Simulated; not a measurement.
Results of a calculation; reference values are marked as such.
All-electron atom: Fr5+ in [Hg] 6p2.

Level of theory: scalar-relativistic Kohn-Sham, PBE, spin-polarised, spherical densities, finite nucleus; open shells are filled with parallel spins first (spin-orbit coupling, left out, can overturn this in heavy ions); Fermi nuclear charge, rms radius 5.6951 fm (a radial shooting solver on a logarithmic mesh with Libxc functionals).

Energy parts (eV):
| part | energy |
|---|---|
| total | -659681.00 |
| kinetic | 758837.67 |
| electron-nucleus | -1652047.56 |
| Hartree | 245122.02 |
| exchange-correlation | -11593.13 |

Orbitals (lengths in bohr, moments of r in powers of bohr; r(max) is where P^2 peaks):
orbital  occ.  eigenvalue (eV)      <r^2>   <1/r>      <r>    r(max)
1s up       1        -101363.9  0.0003057   111.3  0.01480  0.008955
1s down     1        -101363.8  0.0003057   111.3  0.01480  0.008955
2s up       1        -18590.13   0.004600   26.21  0.06222   0.05254
2s down     1        -18590.10   0.004600   26.21  0.06222   0.05254
2p up       3        -15730.78   0.004005   22.50  0.05719   0.04426
2p down     3        -15730.73   0.004005   22.50  0.05719   0.04426
3s up       1        -4626.905    0.02949   9.697   0.1605    0.1483
3s down     1        -4626.862    0.02949   9.697   0.1605    0.1483
3p up       3        -3820.568    0.03102   8.639   0.1635    0.1497
3p down     3        -3820.519    0.03102   8.639   0.1635    0.1497
3d up       5        -3058.426    0.02575   8.065   0.1484    0.1221
3d down     5        -3058.381    0.02575   8.065   0.1484    0.1221
4s up       1        -1160.541     0.1383   4.207   0.3502    0.3316
4s down     1        -1160.469     0.1383   4.207   0.3502    0.3317
4p up       3        -896.4600     0.1597   3.748   0.3750    0.3519
4p down     3        -896.3839     0.1597   3.748   0.3750    0.3519
4d up       5        -609.7374     0.1763   3.381   0.3913    0.3561
4d down     5        -609.6524     0.1763   3.381   0.3913    0.3561
4f up       7        -298.5116     0.1861   3.020   0.3970    0.3142
4f down     7        -298.4188     0.1861   3.020   0.3969    0.3142
5s up       1        -275.4042     0.6278   1.842   0.7494    0.7037
5s down     1        -275.1988     0.6276   1.842   0.7493    0.7038
5p up       3        -197.2759     0.8037   1.591   0.8460    0.7820
5p down     3        -197.0594     0.8019   1.592   0.8453    0.7822
5d up       5        -110.9521      1.194   1.282    1.024    0.9050
5d down     5        -110.5213      1.181   1.287    1.019    0.9043
6s up       1         -78.5561      3.048  0.7859    1.657     1.541
6s down     1         -76.7124      3.022  0.7928    1.648     1.529
6p up       2         -59.2315      4.224  0.6584    1.950     1.806
6p down     0         -57.1685      4.244  0.6587    1.953     1.799

The highest occupied level is 6p up at -59.232 eV. For comparison, the ionisation energy in NIST's Atomic Spectra Database is 67 eV (theoretical). In exact Kohn-Sham theory the highest level is minus the ionisation energy, but local and semilocal functionals leave it too shallow, through self-interaction and a potential that decays too fast; potentials with the right tail come closer. The spin density at the nucleus is -20.21 e/bohr^3 (1s -1.94, 2s 0.65, 3s 0.69, 4s 0.35, 5s 0.98, 6s -20.94). The density falls to 0.001 e/bohr^3 at r = 3.37 bohr. Summed over all electrons, <r^2> = 38.60 bohr^2, which gives a Langevin (diamagnetic) susceptibility term of -30.6 x 10^-6 cm^3/mol.

Run time: the calculation behind this took 0.32 s of wall time on one thread (processor not recorded).
